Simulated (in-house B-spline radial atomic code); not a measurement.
RPA and G0W0 for the seaborgium ion Sg⁶⁺, [Rn] 5f14, as one setting changes: the highest l of the empty states. Start: Hartree-Fock. A dash marks a level of low quasi-particle weight. Computed with a B-spline radial code for spherical atoms: all electrons, scalar-relativistic (spin-free one-electron X2C), finite nucleus, each spin shell either full or empty, empty states to the listed l with an (l + 1/2)⁻⁴ tail; G0W0 by contour deformation at full frequency.

Without the two-electron picture change, the correlation of inner shells comes somewhat too large for so heavy an element.

| highest l of the empty states | RPA summed (Eh) | RPA extrapolated (Eh) | G0W0 level (eV) |
| --- | --- | --- | --- |
| 5 | -7.7711 | -9.4097 | 5f -109.49 |
| 6 | ? | ? | ? |
| 7 | -8.7318 | -9.4244 | 5f -109.78 |
| 8 | -8.9301 | -9.4004 | 5f -109.82 |
| 9 | -9.0485 | -9.3683 | 5f -109.80 |
| 10 | ? | ? | ? |
| 11 | -9.1696 | -9.3285 | 5f -109.79 |

**Question.** What belongs in the row for 10?

**Answer.** RPA summed (Eh): -9.1223; RPA extrapolated (Eh): -9.3462; G0W0 level (eV): 5f -109.80.

**Question.** What belongs in the row for 6?

**Answer.** RPA summed (Eh): -8.393; RPA extrapolated (Eh): -9.4611; G0W0 level (eV): 5f -109.82.

Timing: 7 timed runs behind this took 3.6 to 7.1 s of wall time each (median 5.3 s), on one thread (processor not recorded).
